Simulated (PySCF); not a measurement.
PySCF was given this input:
```python
from pyscf import gto, scf, dft

mol = gto.M(
    atom='''
C    -0.02097005    0.18801536    0.95068298
C     0.00630951    0.22182388   -0.35025560
F    -0.03482227   -0.77428364    1.82927975
F     0.01570563    1.33880864   -1.05329788
F     0.02889033   -0.83775117   -1.17626680
''',
    basis='sto-3g',
    spin=1,
    verbose=4,
)

mf = dft.UKS(mol)
mf.xc = 'pbe'
mf.kernel()
```

Task: Predict the HOMO energy from PBE/STO-3G (PySCF).

Result: -1.82 eV

Task: Give the dipole moment at the level PBE/STO-3G.

Result: 0.50 D

Task: What is the computed <S^2> (PBE/STO-3G)?

Result: 0.755

Task: Give the number of basis functions at the level PBE/STO-3G.

Result: 25

Task: What is the computed total energy (PBE/STO-3G)?

Result: -369.9405 Eh

Task: What Mulliken (on the basis functions themselves) charges in atom order does PBE/STO-3G give?

Result: C1 -0.02, C2 0.10, F3 0.02, F4 -0.04, F5 -0.05

These values belong to the state on which the SCF converged, which isn't shown to be the lowest.
